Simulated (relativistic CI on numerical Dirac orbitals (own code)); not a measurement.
Line list: Electric-dipole lines, Th31+

Method of calculation: Dirac-Coulomb-Breit CI, orbitals from a KLI potential per configuration, QED by a radiative potential, unscaled Slater integrals (own radial code, finite nucleus).

Configuration list (outside the closed core [Ar] 3d10): 4s2 4p6 4d10 4f13, 4s2 4p6 4d10 4f12 5s, 4s2 4p6 4d9 4f14, 4s2 4p6 4d10 4f11 5s2, 4s2 4p6 4d10 4f12 5p, 4s2 4p6 4d10 4f11 5s 5p, 4s2 4p6 4d10 4f11 5p2, 4s2 4p6 4d10 4f12 5d, 4s2 4p6 4d10 4f11 5s 5d, 4s2 4p5 4d10 4f14, 4s2 4p6 4d9 4f12 5s2, 4s2 4p6 4d10 4f12 6s, 4s 4p6 4d10 4f14, 4s2 4p6 4d9 4f13 5p, 4s2 4p6 4d8 4f14 5s, 4s2 4p6 4d10 4f12 5g. Levels of other configurations are missing.

| λ vac (Å) | Lower | Upper | A (s⁻¹) | E lower (eV) | E upper (eV) |
| --- | --- | --- | --- | --- | --- |
| 33.468 | 4s2 4p6 4d10 4f13 2F°_5/2 [2] | 4s2 4p6 4d9 4f14 2D_3/2 [199] | 3.41e+12 | 9.908 | 380.363 |
| 36.296 | 4s2 4p6 4d10 4f13 2F°_7/2 [1] | 4s2 4p6 4d9 4f14 2D_5/2 [135] | 2.49e+12 | 0.000 | 341.589 |
| 73.618 | 4s2 4p6 4d10 4f12 5p 2I°_13/2 [28] | 4s2 4p6 4d10 4f12 5d 2K_15/2 [197] | 6.20e+11 | 211.442 | 379.858 |
| 91.572 | 4s2 4p6 4d10 4f12 5s 2I_13/2 [18] | 4s2 4p6 4d10 4f12 5p 2I°_13/2 [87] | 2.24e+11 | 163.672 | 299.067 |
| 92.038 | 4s2 4p6 4d10 4f12 5s 4H_13/2 [3] | 4s2 4p6 4d10 4f12 5p 4H°_13/2 [54] | 2.15e+11 | 144.826 | 279.536 |
| 92.352 | 4s2 4p6 4d10 4f12 5s 4F_9/2 [5] | 4s2 4p6 4d10 4f12 5p 4G°_11/2 [58] | 1.86e+11 | 146.672 | 280.924 |
| 93.079 | 4s2 4p6 4d10 4f12 5s 2H_11/2 [4] | 4s2 4p6 4d10 4f12 5p 4H°_13/2 [54] | 1.20e+11 | 146.333 | 279.536 |
| 93.264 | 4s2 4p6 4d10 4f12 5s 4F_9/2 [5] | 4s2 4p6 4d10 4f12 5p 2G°_9/2 [55] | 1.82e+11 | 146.672 | 279.610 |
| 93.303 | 4s2 4p6 4d10 4f12 5s 2G_7/2 [6] | 4s2 4p6 4d10 4f12 5p 2F°_5/2 [57] | 3.16e+11 | 147.610 | 280.494 |
| 93.645 | 4s2 4p6 4d10 4f12 5s 2G_7/2 [6] | 4s2 4p6 4d10 4f12 5p 2F°_7/2 [56] | 2.17e+11 | 147.610 | 280.009 |
| 93.648 | 4s2 4p6 4d10 4f12 5s 2G_9/2 [12] | 4s2 4p6 4d10 4f12 5p 2I°_11/2 [67] | 2.43e+11 | 156.866 | 289.259 |
| 94.067 | 4s2 4p6 4d10 4f12 5s 4H_13/2 [3] | 4s2 4p6 4d10 4f12 5p 4I°_15/2 [51] | 3.20e+11 | 144.826 | 276.630 |
| 94.123 | 4s2 4p6 4d10 4f12 5s 2H_11/2 [4] | 4s2 4p6 4d10 4f12 5p 2G°_9/2 [53] | 3.02e+11 | 146.333 | 278.059 |
| 94.145 | 4s2 4p6 4d10 4f12 5s 2H_11/2 [4] | 4s2 4p6 4d10 4f12 5p 4G°_11/2 [52] | 1.38e+11 | 146.333 | 278.027 |
| 94.202 | 4s2 4p6 4d10 4f12 5s 4H_11/2 [10] | 4s2 4p6 4d10 4f12 5p 4I°_13/2 [63] | 3.14e+11 | 154.984 | 286.599 |
| 94.388 | 4s2 4p6 4d10 4f12 5s 4F_9/2 [5] | 4s2 4p6 4d10 4f12 5p 4G°_11/2 [52] | 1.40e+11 | 146.672 | 278.027 |
| 94.792 | 4s2 4p6 4d10 4f12 5s 2I_13/2 [18] | 4s2 4p6 4d10 4f12 5p 2K°_15/2 [77] | 3.14e+11 | 163.672 | 294.467 |
| 94.985 | 4s2 4p6 4d10 4f12 5s 2I_11/2 [19] | 4s2 4p6 4d10 4f12 5p 2H°_9/2 [76] | 3.07e+11 | 163.728 | 294.259 |
| 188.34 | 4s2 4p6 4d10 4f12 5s 4H_13/2 [3] | 4s2 4p6 4d10 4f12 5p 4G°_11/2 [27] | 3.02e+10 | 144.826 | 210.657 |
| 190.43 | 4s2 4p6 4d10 4f12 5s 2H_11/2 [4] | 4s2 4p6 4d10 4f12 5p 2I°_13/2 [28] | 2.33e+10 | 146.333 | 211.442 |

Terms are leading LS components. Brackets give the number of a level in order of energy, since labels repeat. The list gives strong lines, with weight on those to low levels, without lines whose two gauges differ by over a factor of 2.5, among the lowest 200 of 2491 levels, so that lines to higher ones, which can be the strongest, are missing. Levels whose partners in the same complex of configurations lie outside the list can be far off, and so can their lines. Rates are taken at the computed energies, electric ones in the length gauge.

At this charge energies of transitions that change n are usually good to better than 1 %, and those within a shell (Δn = 0) to a few per cent.

**Question.** From the table, what is the radiative lifetime of 4s2 4p6 4d10 4f12 5p 4H°_13/2?

**Answer.** The listed rates from this level add up to about 3.35e+11 s⁻¹, 99 % of its decay; with all channels τ = 2.97e-12 s.

LS names give the leading component of a level, which can be under half, so a name can repeat, a term be missing and a line seem to break the LS rules.

The calculation behind this took 1.9 s of wall time on one thread (processor not recorded).
